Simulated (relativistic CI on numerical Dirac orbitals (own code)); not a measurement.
**Calculated levels, Cm78+**

Method of calculation: Dirac-Coulomb-Breit CI, KLI orbitals optimised for each configuration, a model potential for QED, unscaled Slater integrals (own radial code, finite nucleus).

CI space (outside the closed core [Ne]): 3s²3p⁶, 3s²3p⁵3d, 3s3p⁶3d, 3s²3p⁵4s, 3s²3p⁵4p, 3s²3p⁵4d, 3s²3p⁵4f, 3s3p⁶4s, 3p⁶3d4p, 3s3p⁶4p, 3s3p⁶4d, 3s3p⁶4f, 3s²3p⁵5s, 3s²3p⁵5p, 3s²3p⁵5d, 3s²3p⁵5f, 3s²3p⁵5g, 3s3p⁶5s, 3s²3p⁵6s, 3s3p⁶5p, 3s²3p⁵6p, 3s²3p⁵6d, 3p⁶3d², 3p⁵3d³, 3p⁵3d²4s, 3p⁵3d²4p, 3p⁵3d²4d, 3p⁵3d²4f, 3p⁶3d4s, 3p⁵3d4s², 3p⁵3d4s4p, 3p⁵3d4s4d, 3p⁵3d4s4f. Double excitations out of closed p, d and f shells are left out; levels of such configurations are missing from the list, as are those of other unlisted configurations, and high levels can miss mixing partners. These lack a partner that the ground configuration has and come out too high: 3s²3p⁵5s, 3s²3p⁵5p, 3s²3p⁵5d, 3s²3p⁵5f, 3s²3p⁵5g.

| No. | Configuration | Term | J | E (Ry) | % | Lifetime (s) | jj configuration (%) |
| --- | --- | --- | --- | --- | --- | --- | --- |
| 1 | 3s²3p⁶ | ¹S | 0 | 0.000 | 100 |  | closed (100) |
| 2 | 3s²3p⁵3d | ³P° | 0 | 24.602 | 100 |  | 3p3/2^3 3d3/2 (100) |
| 3 | 3s²3p⁵3d | ³P° | 1 | 25.894 | 61 | 3.79e-11 | 3p3/2^3 3d3/2 (99) |
| 4 | 3s²3p⁵3d | ³F° | 3 | 26.057 | 54 | 1.57e-01 | 3p3/2^3 3d3/2 (100) |
| 5 | 3s²3p⁵3d | ³D° | 2 | 26.551 | 53 | 2.12e-04 | 3p3/2^3 3d3/2 (100) |
| 6 | 3s²3p⁵3d | ³F° | 4 | 44.531 | 100 | 1.12e-08 | 3p3/2^3 3d5/2 (100) |
| 7 | 3s²3p⁵3d | ¹D° | 2 | 45.158 | 47 | 9.95e-09 | 3p3/2^3 3d5/2 (100) |
| 8 | 3s²3p⁵3d | ³D° | 3 | 46.278 | 71 | 9.28e-09 | 3p3/2^3 3d5/2 (100) |
| 9 | 3s²3p⁵3d | ¹P° | 1 | 49.309 | 59 | 2.87e-13 | 3p3/2^3 3d5/2 (99) |
| 10 | 3s²3p⁵3d | ³F° | 2 | 118.209 | 74 | 5.36e-11 | 3p1/2 3p3/2^4 3d3/2 (100) |
| 11 | 3s²3p⁵3d | ³D° | 1 | 122.107 | 47 | 3.11e-14 | 3p1/2 3p3/2^4 3d3/2 (100) |
| 12 | 3s²3p⁵3d | ³P° | 2 | 137.659 | 47 | 5.30e-11 | 3p1/2 3p3/2^4 3d5/2 (100) |
| 13 | 3s²3p⁵3d | ³F° | 3 | 138.157 | 44 | 5.24e-11 | 3p1/2 3p3/2^4 3d5/2 (100) |
| 14 | 3s3p⁶3d | ³D | 1 | 143.086 | 100 | 1.99e-14 | 3s 3d3/2 (100) |
| 15 | 3s3p⁶3d | ³D | 2 | 143.860 | 65 | 1.96e-14 | 3s 3d3/2 (100) |
| 16 | 3s3p⁶3d | ³D | 3 | 162.277 | 100 | 1.98e-14 | 3s 3d5/2 (100) |
| 17 | 3s3p⁶3d | ¹D | 2 | 163.780 | 65 | 1.99e-14 | 3s 3d5/2 (100) |
| 18 | 3p⁶3d² | ³F | 2 | 287.864 | 70 |  | 3d3/2^2 (100) |
| 19 | 3p⁶3d² | ³P | 0 | 290.544 | 64 |  | 3d3/2^2 (100) |
| 20 | 3p⁶3d² | ³F | 3 | 306.655 | 100 |  | 3d3/2 3d5/2 (100) |
| 21 | 3p⁶3d² | ³P | 2 | 307.786 | 50 |  | 3d3/2 3d5/2 (100) |
| 22 | 3p⁶3d² | ¹G | 4 | 308.082 | 76 |  | 3d3/2 3d5/2 (100) |
| 23 | 3p⁶3d² | ³P | 1 | 308.401 | 100 |  | 3d3/2 3d5/2 (100) |
| 24 | 3p⁵3d³ | ³D° | 2 | 312.895 | 28 |  | 3p3/2^3 3d3/2^3 (99) |
| 25 | 3p⁵3d³ | ³P° | 1 | 313.647 | 24 |  | 3p3/2^3 3d3/2^3 (98) |
| 26 | 3p⁵3d³ | ³P° | 0 | 313.909 | 51 |  | 3p3/2^3 3d3/2^3 (99) |
| 27 | 3p⁵3d³ | ³F° | 3 | 313.909 | 26 |  | 3p3/2^3 3d3/2^3 (100) |
| 28 | 3s²3p⁵4s | ³P° | 2 | 314.878 | 100 | 2.64e-12 | 3p3/2^3 4s (100) |
| 29 | 3s²3p⁵4s | ¹P° | 1 | 315.303 | 66 | 8.24e-15 | 3p3/2^3 4s (100) |
| 30 | 3s²3p⁵4p | ³P | 1 | 324.339 | 50 | 1.50e-14 | 3p3/2^3 4p1/2 (100) |

Energies count from the lowest computed level; ° marks odd parity; lifetimes are radiative, by E1, M1, E2, M2, E3 decay to levels of this space only; some are left blank where a channel outside the calculation adds to the decay or the decay crosses a small, uncertain gap. Filled j subshells are mostly left out of the jj labels.

The mean weight of the leading LS term, summed over parents, in these 30 levels is 66 %, and that of the leading jj configuration (from the same eigenvectors) 100 %, so jj coupling describes them better and the LS labels are nominal.

At this charge energies of transitions that change n are usually good to better than 1 %, and those within a shell (Δn = 0) to a few per cent.

LS names give the leading component of a level, which can be under half, so a name can repeat, a term be missing and a line seem to break the LS rules.

Timing: the run behind this took 3.9 s (wall time) on one thread of Arm Neoverse V2. The host was shared with other jobs.
